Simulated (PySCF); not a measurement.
**Correlation energy of Th⁷⁶⁺ (thorium, charge +76)**

[Ne] 3s2 3p2, high-spin 3P determinant. Computed with PySCF 2.14 in an even-tempered Gaussian basis (16 s from 26 bohr⁻², ratio 2.5; 12 p from 34 bohr⁻², ratio 2.5; 4 d from 130 bohr⁻², ratio 2.7; 4 f from 190 bohr⁻², ratio 2.7), with scalar relativity by spin-free X2C-1e. Frozen: 1s2; 12 electrons correlated; the 16 highest virtual orbitals of each spin left out.

```json
{"level": "CCSD", "correlation energy (mhartree)": "-561.98"}
{"level": "(T)", "correlation energy (mhartree)": "-0.24"}
{"level": "CCSD(T)", "correlation energy (mhartree)": "-562.22"}
```

Diagnostics: T1 = 0.00014, D1 = 0.0006, largest double amplitude 0.019.

Spin-orbit coupling is strong in this species (close to jj coupling), so the high-spin LS determinant is a model state, not a physical level.

Cost of the coupled-cluster step: of the order of 50 core-seconds, for 12 correlated electrons.

At this charge the one-electron X2C treatment keeps the bare 1/r₁₂, with no two-electron picture change or Breit term. The effect here is smaller than on the frozen 1s shell; and a scalar Hamiltonian misses the large spin-orbit splitting of the p shells, which matters for ns² → np² pairs.

Spin-orbit coupling is strong in this species, so the high-spin LS determinant is a model state.
